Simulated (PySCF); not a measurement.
# Shifts of the heteroatoms

Cartesian coordinates in Å; atom numbers follow the order of the lines, from 1:
```xyz
22

C     0.714    1.453   -1.065
C     0.492    0.452   -0.234
O     1.482   -0.074    0.629
C     2.692    0.432    0.658
F     3.416   -0.240    1.552
F     3.362    0.353   -0.507
F     2.750    1.727    1.019
C    -0.800   -0.311   -0.028
C    -1.233   -0.138    1.434
C    -1.906    0.201   -0.950
C    -0.541   -1.795   -0.322
H    -0.069    1.816   -1.700
H     1.660    1.955   -1.157
H    -1.395    0.913    1.660
H    -2.160   -0.677    1.612
H    -0.473   -0.525    2.105
H    -1.625    0.086   -1.994
H    -2.127    1.246   -0.753
H    -2.811   -0.376   -0.777
H    -0.233   -1.928   -1.356
H     0.240   -2.181    0.327
H    -1.448   -2.369   -0.153
```

- geometry from GFN2-xTB
- σ from GIAO-PBE0/pcSseg-1
- run in PySCF 2.14
- in vacuum, a single conformation, relativity neglected, one averaged value for each set of equivalent atoms

Question: Predict the ¹⁹F NMR data.

Answer: 
```json
{"atoms": "F5/F6/F7", "environment": "fluorine of an OCF3 group", "σ (ppm)": "241.8", "δ (ppm)": "-57.6"}
```

Shieldings were converted by a linear fit to measured shifts: ¹⁹F (scatter 6.0 ppm rms, 7.0 ppm with the 5 outliers that the fit left out vs CFCl3, solution or neat liquid, with a term for F on sp3 carbon). A few per cent of atoms miss by over 2 rms, more outside the fitted compound classes.

On a 400 MHz spectrometer ¹⁹F resonates near 376.4 MHz, so 1 ppm is 376.4 Hz.

Question: Predict the ¹⁷O NMR data.

Answer: 
```csv
atoms,environment,σ (ppm),δ (ppm)
O3,ether oxygen,160.5,120.5
```

Shieldings were converted by a linear fit to measured shifts: ¹⁷O (scatter 10.7 ppm rms, 12.2 ppm with the 3 outliers that the fit left out vs liquid water, solution or neat liquid). Occasional misses reach two or three times the rms, and more in compound classes unlike the fitted ones.

On a 600 MHz spectrometer ¹⁷O resonates near 81.3 MHz, so 1 ppm is 81.3 Hz.

Cost: the PBE0/pcSseg-1 NMR shielding run behind this (22 atoms in its input) took 70 s of wall time on one thread of Arm Neoverse V1, with a peak memory of 1.2 GiB. The host was shared with other jobs.
